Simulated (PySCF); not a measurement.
**MP2, SCS-MP2 and SOS-MP2 from spin components**

System: C3H7O2, charge -1, singlet, geometry from GFN2-xTB (a state made from the parent by changing its charge). Level: MP2/def2-SVP (PySCF). Sums are taken with unrounded values, so a last digit can differ.

Here is a job for PySCF.
```python
from pyscf import gto, scf, mp

mol = gto.Mole()
mol.atom = '''
    C     1.16148178    1.07440931   -0.01354193
    C     0.58090193   -0.37898641    0.11992827
    O     0.95245009   -1.03689518    1.18436146
    C    -0.99023775   -0.23630440    0.04919814
    O    -1.46724584    0.33697079   -1.17264370
    H     0.90045085    1.65004019    0.87414380
    H     2.24706218    1.02474447   -0.08483372
    H     0.76101945    1.56673367   -0.89947361
    H     0.85550716   -0.89054420   -0.87139428
    H    -1.31548879    0.37882895    0.90120237
    H    -1.41362368   -1.24223813    0.17707521
    H    -2.42943692    0.35711934   -1.12396889
'''
mol.basis = 'def2-svp'
mol.charge = -1
mol.verbose = 3
mol.build()

mf = scf.RHF(mol)
mf.kernel()

pt = mp.MP2(mf)
pt.kernel()
print('E(MP2) = %.10f' % pt.e_tot)
```

It gave an SCF energy of -267.127844 Eh, a same-spin correlation energy of -0.204810 Eh and an opposite-spin one of -0.615995 Eh.

### Question
Work out the MP2, SCS-MP2 (6/5 and 1/3) and SOS-MP2 (1.3 and 0) correlation and total energies.

### Answer
MP2: -0.615995 + (-0.204810) = -0.820804 Eh, total -267.948649 Eh, as the program printed. SCS-MP2: 1.2 × (-0.615995) + (-0.204810)/3 = -0.807464 Eh, total -267.935308 Eh. SOS-MP2: 1.3 × (-0.615995) = -0.800793 Eh, total -267.928637 Eh. Opposite spins carry 75 % of the MP2 correlation; same-spin pairs are already kept apart by exchange.
